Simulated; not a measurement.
Reactions of BH$_{8}$NOSi$_{2}$, SMILES `OB([SiH3])N[SiH3]`.

Calculated with an electronic-structure code (gas phase, PBE0-D4/def2-TZVP geometries, no zero-point term in ΔE). CCSD(T)/CBS is the MP2 limit (def2-TZVPP, def2-QZVPP) plus CCSD(T) − MP2 in def2-TZVPP, frozen cores. This one scheme is used for every species. For Ge, Se outer-core shells are correlated without core-valence functions, which leaves a few kJ/mol of doubt a bond. Scalar relativity is left out up to krypton. Each species was taken in one conformer, which may not be the lowest.

(1) Order these by ΔE at CCSD(T)/CBS, lowest first. (Estimate.)
A. `OB([SiH3])N[SiH3]` → `OBN([SiH3])[SiH3]`
B. `OB([SiH3])N[SiH3]` + `[OH][Ge][OH]` → `[OH][Ge][O][SiH3]` + `OBN[SiH3]`
C. `OB([SiH3])N[SiH3]` + `FCCl` → `OB([SiH3])C(F)Cl` + `N[SiH3]`
D. `OB([SiH3])N[SiH3]` + PH₃ → `[SiH3]P` + `OBN[SiH3]`
E. `OB([SiH3])N[SiH3]` → `BO[SiH](N)[SiH3]`
F. `OB([SiH3])N[SiH3]` + `[AlH2][SeH]` → `OB[SiH3]` + `[SiH3][NH][AlH][SeH]`
G. `OB([SiH3])N[SiH3]` → `OBN[SiH3]` + `[SiH2]`

Largest T1 diagnostic: 0.015, for `[OH][Ge][OH]`.

## Answers

(1) B (-129.7 kJ/mol), A (-71.6 kJ/mol), D (-42.3 kJ/mol), E (-2.5 kJ/mol), F (+13.5 kJ/mol), C (+119.9 kJ/mol), G (+213.2 kJ/mol).

Wall times of runs on species here (3 to 13 atoms): PBE0-D4/def2-TZVPP single point (15 runs), 0.25 to 4.5 s each; PBE0-D4/def2-TZVP vibrational analysis (10 runs), 0.9 to 93 s each. They ran on 2 to 4 threads of various Arm Neoverse and Intel Xeon processors (where recorded). Some hosts were shared, so the times are rough. The program was a development build.
